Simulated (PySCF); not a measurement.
A series of related molecules.

All values: CAM-B3LYP/def2-SVPD (PySCF) at PBE0-D3(BJ)/def2-SVP geometries, gas phase, one conformer each. Core orbitals are frozen in the response; Δα² is half the sum of the squared differences of the principal polarisabilities. Atoms past krypton carry effective core potentials.

Question: Rank by HOMO–LUMO gap, highest first.
A. `[OH2]->[Hf](<-[OH2])([Cl])([Cl])([Cl])[Cl]` (cis-Hf(H2O)2Cl4)
B. `[NH3]->[Hf](<-[NH3])([Cl])([Cl])([Cl])[Cl]` (cis-Hf(NH3)2Cl4)
C. `CC#[N]->[Hf]([Cl])([Cl])([Cl])([Cl])<-[N]#CC` (cis-Hf(NCMe)2Cl4)
D. `[PH3]->[Hf](<-[PH3])([Cl])([Cl])([Cl])[Cl]` (trans-Hf(PH3)2Cl4)

Answer: A (9.40 eV), B (9.27 eV), C (8.49 eV), D (8.35 eV).

Question: Rank by dipole moment, highest first.
A. cis-Hf(NCMe)2Cl4 (`CC#[N]->[Hf]([Cl])([Cl])([Cl])([Cl])<-[N]#CC`)
B. cis-Hf(H2O)2Cl4 (`[OH2]->[Hf](<-[OH2])([Cl])([Cl])([Cl])[Cl]`)
C. cis-Hf(NH3)2Cl4 (`[NH3]->[Hf](<-[NH3])([Cl])([Cl])([Cl])[Cl]`)
D. trans-Hf(PH3)2Cl4 (`[PH3]->[Hf](<-[PH3])([Cl])([Cl])([Cl])[Cl]`)

Answer: A (12.51 D), C (7.61 D), B (5.98 D), D (0.51 D).

Question: Rank by vertical ionisation energy (ΔSCF), lowest first.
A. cis-Hf(NH3)2Cl4 (`[NH3]->[Hf](<-[NH3])([Cl])([Cl])([Cl])[Cl]`)
B. trans-Hf(PH3)2Cl4 (`[PH3]->[Hf](<-[PH3])([Cl])([Cl])([Cl])[Cl]`)
C. cis-Hf(H2O)2Cl4 (`[OH2]->[Hf](<-[OH2])([Cl])([Cl])([Cl])[Cl]`)

Answer: B (10.09 eV), A (10.59 eV), C (10.82 eV).

All values together:

```
                                      SMILES      formula  μ (D)  HOMO (eV)  LUMO (eV)  α (Å³)  Δα (Å³)  electrons  α per electron (Å³)  ΔSCF removal energy (eV)
  [NH3]->[Hf](<-[NH3])([Cl])([Cl])([Cl])[Cl]    Cl4H6HfN2   7.61      -9.82      -0.55   17.75     1.28        160                0.111                     10.59
  [OH2]->[Hf](<-[OH2])([Cl])([Cl])([Cl])[Cl]    Cl4H4HfO2   5.98     -10.02      -0.63   16.57     1.70        160                0.104                     10.82
  [PH3]->[Hf](<-[PH3])([Cl])([Cl])([Cl])[Cl]    Cl4H6HfP2   0.51      -9.49      -1.15   23.13     3.34        176                0.131                     10.09
CC#[N]->[Hf]([Cl])([Cl])([Cl])([Cl])<-[N]#CC  C4H6Cl4HfN2  12.51      -9.17      -0.68   23.72     3.31        184                0.129                         –
```

A dash marks a removal energy that wasn't run or isn't settled.

Timing: 4 timed runs behind this (TDDFT CAM-B3LYP/def2-SVPD; inputs of 11 to 17 atoms) took 4.1 to 15 min of wall time each, on one thread of various Arm Neoverse and Intel Xeon processors. The hosts were shared, so the times are rough.
